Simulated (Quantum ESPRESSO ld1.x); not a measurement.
ld1.x (Quantum ESPRESSO 7.5) input

```
 &input
    atom='Cf',
    iswitch=1,
    rel=2,
    dft='PBESOL',
    config='[Rn] 5f9',
    rel_dist='energy',
    verbosity='high',
    lsmall=.true.,
    prefix='ld1',
    max_out_wfc=37,
    file_charge='ld1.rho',
 /
```

Command: `OMP_NUM_THREADS=1 ld1.x < ld1.in > ld1.out`

Standard output:

```
     Program LD1 v.7.5 starts

     --------------------------- All-electron run ----------------------------

     dirac relativistic calculation

     atomic number is 98.00
     dft =PBESOL   lsd =0 sic =0 latt =0  beta=0.20 tr2=1.0E-14
     Exchange-correlation= PBESOL
                           (   1   4  10   8   0   0   0)
     mesh =2149 r(mesh) =  99.38811 a.u. xmin = -8.00 dx = 0.00800
     1 Ry =  13.60569312 eV, c = 137.03599908

     n l j   nl                  e(Ry)          e(Ha)          e(eV)
     Spin orbit split results
     1 0 0.5 1S 1( 2.00)   -9954.683972782   -4977.341986391-135440.3752701
     2 0 0.5 2S 1( 2.00)   -1906.764435892    -953.382217946 -25942.8517726
     2 1 0.5 2P 1( 2.00)   -1841.503696862    -920.751848431 -25054.9341844
     2 1 1.5 2P 1( 4.00)   -1454.121802256    -727.060901128 -19784.3350050
     3 0 0.5 3S 1( 2.00)    -492.359944711    -246.179972355  -6698.8983138
     3 1 0.5 3P 1( 2.00)    -462.860765362    -231.430382681  -6297.5415322
     3 1 1.5 3P 1( 4.00)    -372.115215373    -186.057607687  -5062.8854268
     4 0 0.5 4S 1( 2.00)    -131.457411172     -65.728705586  -1788.5691951
     4 1 0.5 4P 1( 2.00)    -117.960281303     -58.980140651  -1604.9313881
     4 1 1.5 4P 1( 4.00)     -93.546401826     -46.773200913  -1272.7636360
     3 2 1.5 3D 1( 4.00)    -326.924199132    -163.462099566  -4448.0303279
     3 2 2.5 3D 1( 6.00)    -309.246909993    -154.623454997  -4207.5185566
     5 0 0.5 5S 1( 2.00)     -31.589719621     -15.794859810   -429.8000310
     5 1 0.5 5P 1( 2.00)     -26.110111831     -13.055055916   -355.2461690
     5 1 1.5 5P 1( 4.00)     -19.888976290      -9.944488145   -270.6033079
     4 2 1.5 4D 1( 4.00)     -72.546809496     -36.273404748   -987.0496271
     4 2 2.5 4D 1( 6.00)     -68.172622411     -34.086311206   -927.5357799
     6 0 0.5 6S 1( 2.00)      -6.192413697      -3.096206848    -84.2520805
     5 2 1.5 5D 1( 4.00)     -11.949848056      -5.974924028   -162.5859655
     5 2 2.5 5D 1( 6.00)     -11.025364464      -5.512682232   -150.0077255
     4 3 2.5 4F 1( 6.00)     -40.498159434     -20.249079717   -551.0055293
     4 3 3.5 4F 1( 8.00)     -39.299263814     -19.649631907   -534.6937234
     6 1 0.5 6P 1( 2.00)      -4.553430605      -2.276715302    -61.9525795
     6 1 1.5 6P 1( 4.00)      -3.532904973      -1.766452487    -48.0676209
     5 3 2.5 5F 1( 6.00)      -2.449223849      -1.224611925    -33.3233881
     5 3 3.5 5F 1( 3.00)      -2.322043348      -1.161021674    -31.5930092
     Averaged results
     1 0     1S 1( 2.00)   -9954.683972782   -4977.341986391-135440.3752701
     2 0     2S 1( 2.00)   -1906.764435892    -953.382217946 -25942.8517726
     2 1     2P 1( 6.00)   -1583.249100458    -791.624550229 -21541.2013981
     3 0     3S 1( 2.00)    -492.359944711    -246.179972355  -6698.8983138
     3 1     3P 1( 6.00)    -402.363732036    -201.181866018  -5474.4374619
     4 0     4S 1( 2.00)    -131.457411172     -65.728705586  -1788.5691951
     4 1     4P 1( 6.00)    -101.684361652     -50.842180826  -1383.4862200
     3 2     3D 1(10.00)    -316.317825649    -158.158912824  -4303.7232651
     5 0     5S 1( 2.00)     -31.589719621     -15.794859810   -429.8000310
     5 1     5P 1( 6.00)     -21.962688137     -10.981344068   -298.8175949
     4 2     4D 1(10.00)     -69.922297245     -34.961148622   -951.3413188
     6 0     6S 1( 2.00)      -6.192413697      -3.096206848    -84.2520805
     5 2     5D 1(10.00)     -11.395157901      -5.697578950   -155.0390215
     4 3     4F 1(14.00)     -39.813076222     -19.906538111   -541.6844974
     6 1     6P 1( 6.00)      -3.873080184      -1.936540092    -52.6959404
     5 3     5F 1( 9.00)      -2.376549277      -1.188274639    -32.3346002

     final scf error:  3.2E-15 reached in  32 iterations

     Etot =  -66199.691212 Ry,  -33099.845606 Ha, -900692.683468 eV

     Ekin =   84558.064328 Ry,   42279.032164 Ha, 1150471.074320 eV
     Encl = -173952.301767 Ry,  -86976.150884 Ha,-2366741.635881 eV
     Eh   =   24256.617550 Ry,   12128.308775 Ha,  330028.094591 eV
     Exc  =   -1062.071323 Ry,    -531.035662 Ha,  -14450.216497 eV

     normalization and overlap integrals

     s(1S/1S) =  1.000000  <r> =   0.0124  <r2> =    0.0002  r(max) =   0.0072
     LC norm =  0.85150613 + SC norm =  0.14849387 =  1.00000000
     s(1S/2S) = -0.000000
     s(1S/3S) = -0.000000
     s(1S/4S) =  0.000000
     s(1S/5S) = -0.000000
     s(1S/6S) = -0.000000
     s(2S/2S) =  1.000000  <r> =   0.0511  <r2> =    0.0032  r(max) =   0.0438
     LC norm =  0.96456275 + SC norm =  0.03543725 =  1.00000000
     s(2S/3S) = -0.000000
     s(2S/4S) = -0.000000
     s(2S/5S) =  0.000000
     s(2S/6S) = -0.000000
     s(2P/2P) =  1.000000  <r> =   0.0410  <r2> =    0.0022  r(max) =   0.0315
     LC norm =  0.96444533 + SC norm =  0.03555467 =  1.00000000
     s(2P/3P) =  0.000000
     s(2P/4P) =  0.000000
     s(2P/5P) =  0.000000
     s(2P/6P) =  0.000000
     s(2P/2P) =  1.000000  <r> =   0.0521  <r2> =    0.0033  r(max) =   0.0404
     LC norm =  0.97080519 + SC norm =  0.02919481 =  1.00000000
     s(2P/3P) =  0.000000
     s(2P/4P) =  0.000000
     s(2P/5P) =  0.000000
     s(2P/6P) =  0.000000
     s(3S/3S) =  1.000000  <r> =   0.1335  <r2> =    0.0206  r(max) =   0.1248
     LC norm =  0.98773437 + SC norm =  0.01226563 =  1.00000000
     s(3S/4S) =  0.000000
     s(3S/5S) =  0.000000
     s(3S/6S) =  0.000000
     s(3P/3P) =  1.000000  <r> =   0.1249  <r2> =    0.0184  r(max) =   0.1152
     LC norm =  0.98778332 + SC norm =  0.01221668 =  1.00000000
     s(3P/4P) =  0.000000
     s(3P/5P) =  0.000000
     s(3P/6P) =  0.000000
     s(3P/3P) =  1.000000  <r> =   0.1448  <r2> =    0.0244  r(max) =   0.1341
     LC norm =  0.98966415 + SC norm =  0.01033585 =  1.00000000
     s(3P/4P) =  0.000000
     s(3P/5P) =  0.000000
     s(3P/6P) =  0.000000
     s(4S/4S) =  1.000000  <r> =   0.2884  <r2> =    0.0941  r(max) =   0.2756
     LC norm =  0.99543750 + SC norm =  0.00456250 =  1.00000000
     s(4S/5S) =  0.000000
     s(4S/6S) =  0.000000
     s(4P/4P) =  1.000000  <r> =   0.2858  <r2> =    0.0932  r(max) =   0.2712
     LC norm =  0.99554473 + SC norm =  0.00445527 =  1.00000000
     s(4P/5P) =  0.000000
     s(4P/6P) =  0.000000
     s(4P/4P) =  1.000000  <r> =   0.3241  <r2> =    0.1193  r(max) =   0.3082
     LC norm =  0.99627000 + SC norm =  0.00373000 =  1.00000000
     s(4P/5P) =  0.000000
     s(4P/6P) =  0.000000
     s(3D/3D) =  1.000000  <r> =   0.1244  <r2> =    0.0182  r(max) =   0.1030
     LC norm =  0.98976582 + SC norm =  0.01023418 =  1.00000000
     s(3D/4D) =  0.000000
     s(3D/5D) =  0.000000
     s(3D/3D) =  1.000000  <r> =   0.1301  <r2> =    0.0197  r(max) =   0.1072
     LC norm =  0.99021420 + SC norm =  0.00978580 =  1.00000000
     s(3D/4D) =  0.000000
     s(3D/5D) =  0.000000
     s(5S/5S) =  1.000000  <r> =   0.5893  <r2> =    0.3884  r(max) =   0.5661
     LC norm =  0.99843874 + SC norm =  0.00156126 =  1.00000000
     s(5S/6S) =  0.000000
     s(5P/5P) =  1.000000  <r> =   0.6086  <r2> =    0.4162  r(max) =   0.5752
     LC norm =  0.99854313 + SC norm =  0.00145687 =  1.00000000
     s(5P/6P) =  0.000000
     s(5P/5P) =  1.000000  <r> =   0.6893  <r2> =    0.5335  r(max) =   0.6486
     LC norm =  0.99881164 + SC norm =  0.00118836 =  1.00000000
     s(5P/6P) =  0.000000
     s(4D/4D) =  1.000000  <r> =   0.3183  <r2> =    0.1167  r(max) =   0.2961
     LC norm =  0.99648420 + SC norm =  0.00351580 =  1.00000000
     s(4D/5D) =  0.000000
     s(4D/4D) =  1.000000  <r> =   0.3294  <r2> =    0.1247  r(max) =   0.3058
     LC norm =  0.99665236 + SC norm =  0.00334764 =  1.00000000
     s(4D/5D) = -0.000000
     s(6S/6S) =  1.000000  <r> =   1.2899  <r2> =    1.8575  r(max) =   1.1818
     LC norm =  0.99961574 + SC norm =  0.00038426 =  1.00000000
     s(5D/5D) =  1.000000  <r> =   0.7571  <r2> =    0.6510  r(max) =   0.6914
     LC norm =  0.99902362 + SC norm =  0.00097638 =  1.00000000
     s(5D/5D) =  1.000000  <r> =   0.7848  <r2> =    0.6996  r(max) =   0.7139
     LC norm =  0.99908266 + SC norm =  0.00091734 =  1.00000000
     s(4F/4F) =  1.000000  <r> =   0.3132  <r2> =    0.1142  r(max) =   0.2564
     LC norm =  0.99699377 + SC norm =  0.00300623 =  1.00000000
     s(4F/5F) =  0.000000
     s(4F/4F) =  1.000000  <r> =   0.3185  <r2> =    0.1180  r(max) =   0.2605
     LC norm =  0.99706297 + SC norm =  0.00293703 =  1.00000000
     s(4F/5F) = -0.000000
     s(6P/6P) =  1.000000  <r> =   1.4281  <r2> =    2.2885  r(max) =   1.2802
     LC norm =  0.99968938 + SC norm =  0.00031062 =  1.00000000
     s(6P/6P) =  1.000000  <r> =   1.6661  <r2> =    3.1128  r(max) =   1.4904
     LC norm =  0.99977302 + SC norm =  0.00022698 =  1.00000000
     s(5F/5F) =  1.000000  <r> =   1.1143  <r2> =    1.5008  r(max) =   0.8582
     LC norm =  0.99951465 + SC norm =  0.00048535 =  1.00000000
     s(5F/5F) =  1.000000  <r> =   1.1465  <r2> =    1.5928  r(max) =   0.8790
     LC norm =  0.99953782 + SC norm =  0.00046218 =  1.00000000

     LC charge = 94.11885598 + SC charge =  0.88114402 = 95.00000000

     ------------------------ End of All-electron run ------------------------
```

Run on one thread of a shared host, so times are rough (Intel(R) Xeon(R) Processor @ 2.60GHz): 0.54 s of CPU time, 1.7 s wall, 32 iterations on 2149 mesh points.
